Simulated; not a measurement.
Hs XXVII, configuration [Hg] 6p2 (not the ground configuration). All-electron calculation, scalar-relativistic Kohn-Sham, BLYP, spin-polarised, spherical densities, finite nucleus; open shells are filled with parallel spins first (spin-orbit coupling, left out, can overturn this in heavy ions); Fermi nuclear charge, rms radius 5.97 fm (estimated from 0.836 A^(1/3) + 0.57 fm). Program: a radial shooting solver on a logarithmic mesh with Libxc functionals.

Local quantities along the radius. ELF = 1/(1 + alpha^2) is the electron localisation function; alpha = (tau - tau_W)/tau_unif compares the Pauli kinetic energy density with that of the uniform gas (summed over spins). tau is taken from the large components.

r (bohr)     ELF    alpha
0.0008095  1.000  0.01583
0.0009349  1.000  0.01755
0.001071   1.000  0.01949
0.001227   1.000  0.02183
0.001417   0.999  0.02487
0.001624   0.999  0.02844
0.00186    0.999  0.03291
0.002131   0.999  0.03859
0.002461   0.998  0.04643
0.00282    0.997  0.05624
0.00323    0.995  0.06940
0.003731   0.992  0.08865
0.004274   0.987   0.1143
0.004897   0.978   0.1509
0.005656   0.959   0.2078
0.006479   0.924   0.2876
0.007423   0.859   0.4051
0.008573   0.745   0.5857
0.009822   0.600   0.8168
0.01125    0.459    1.086
0.013      0.361    1.330
0.01489    0.334    1.411
0.01706    0.372    1.298
0.0197     0.474    1.054
0.02257    0.595   0.8253
0.02586    0.694   0.6637
0.02986    0.748   0.5808
0.03421    0.744   0.5872
0.0392     0.678   0.6893
0.04491    0.548   0.9074
0.05186    0.403    1.217
0.05942    0.350    1.364
0.06808    0.411    1.198
0.07862    0.559   0.8887
0.09007    0.672   0.6980
0.1032     0.697   0.6592
0.1192     0.603   0.8118
0.1365     0.423    1.168
0.1564     0.322    1.452
0.1807     0.414    1.190
0.207      0.600   0.8166
0.2371     0.703   0.6494
0.2739     0.681   0.6841
0.3138     0.535   0.9323
0.3595     0.356    1.345
0.4151     0.347    1.372
0.4756     0.518   0.9648
0.5449     0.640   0.7501
0.6293     0.606   0.8069
0.721      0.491    1.018
0.826      0.426    1.161
0.9464     0.472    1.058
1.093      0.558   0.8896
1.252      0.541   0.9218
1.435      0.352    1.356
1.657      0.097    3.058
1.898      0.011    9.454
2.175      0.001    41.54
2.511      0.000    298.5

On this mesh the ELF has minima near r = 0.015, 0.059, 0.16, 0.42, 0.83 bohr, which separate the shells, and maxima near 0.030 (0.75), 0.10 (0.70), 0.24 (0.70), 0.54 (0.64), 1.1 (0.56).

Run time: the calculation behind this needed 0.5 s on one thread of Intel Xeon Platinum 8259CL. The host was shared with other jobs, which can slow a run.
